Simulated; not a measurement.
`C=N[SiH2]NC` + CH₃NH₂ → `CN[SiH2]NC` + `C=N`  (ligand exchange at the Si–N bond)

Computed with an electronic-structure code on PBE0-D4/def2-TZVP structures; ΔE is electronic, products minus reactants. CCSD(T)/CBS is the MP2 limit (def2-TZVPP, def2-QZVPP) plus CCSD(T) − MP2 in def2-TZVPP, frozen cores. This one scheme is used for every species. DFT in def2-TZVPP. Each species was taken in one conformer, which may not be the lowest.

```csv
level,ΔE (eV)
PBE-D4,-0.15
PBE0-D4,-0.16
ωB97M-V,-0.16
B2PLYP,-0.14
PBE0,-0.15
MP2/def2-TZVPP,-0.15
MP2/CBS(def2),-0.15
CCSD/CBS(def2),-0.17
```

**Question.** What does CCSD(T)/CBS give? (An estimate is asked.)

**Answer.** The calculation gave: -0.17 eV. The listed levels differ from it by 0.02, 0.01, 0.01, 0.03, 0.02, 0.02, 0.02, 0.00 eV.

Largest T1 diagnostic among the species: 0.012.

In def2-TZVPP, CCSD(T) changes the Hartree–Fock value by −0.05 eV (the triples alone add +0.00 eV) and MP2 changes it by −0.03 eV.

CCSD(T)/CBS has its own doubt, a few kJ/mol and more with outer-core shells, so smaller differences from it don't rank the levels.

Wall times of runs on species here (5 to 15 atoms): PBE-D4/def2-TZVPP single point (4 runs), 1.1 to 3.6 s each; CCSD(T)/def2-TZVPP single point (4 runs), 2.5 s to 19 min each. They ran on 2 to 4 threads of Arm Neoverse V1 or Arm Neoverse V2 (where recorded). Some hosts were shared, and the program was a development build.
